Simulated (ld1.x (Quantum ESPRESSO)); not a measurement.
**Building the TM potential for francium (Fr) (LDA (PZ), scalar-relativistic).**

ld1.x (Quantum ESPRESSO) 7.5 input, shortened:

```
&input
   title='Fr', zed=87., rel=1, dft='PZ', iswitch=3,
   config='[Rn] 6d0 7s0.75 7p0.25'
 /
 &inputp
   pseudotype=2, tm=.true., lloc=2,
   nlcc=.true.
 /
3
6S  1  0   2.00   0.00  1.80  1.80  0.0
6P  2  1   6.00   0.00  3.35  3.35  0.0
6D  3  2   0.00   0.00  4.20  4.20  0.0
 &test
   configts(1)='6s2 6p6 6d0 7s0.75 7p0.25'
 /
```

Occupied shells without a wave of their own: 7p, 7s. They enter only through the test configuration that unscreens the potential, and ld1.x also counts them in the model core charge.

Results:

```json
{"Cutoffs needed": "35 Ry and 70 Ry (the cutoffs (Ry, on a coarse ladder) from which the occupation-weighted sum of valence levels, in a spherical-Bessel basis at the reference potential, stays within 10 and 1 mRy of its value at 400 Ry)", "Ghost test": "no extra level below or beside the all-electron valence levels (s, p, d, f tested) (spherical-Bessel basis up to 400 Ry, 20 bohr box)", "Largest excitation error": "-382 meV (all-electron minus pseudo) for 6s2 6p6 6d0 7s0 7p0, out of 7 test configurations"}
```

ld1.x takes every shell without a wave as core, so the model core holds the 7p, 7s electrons as well and exchange and correlation see them twice. This cancels in the reference configuration, but the file is broken for other ones, and its errors say nothing about a proper core correction.

Generation and tests took about 2.5 s on one core of a shared server CPU.
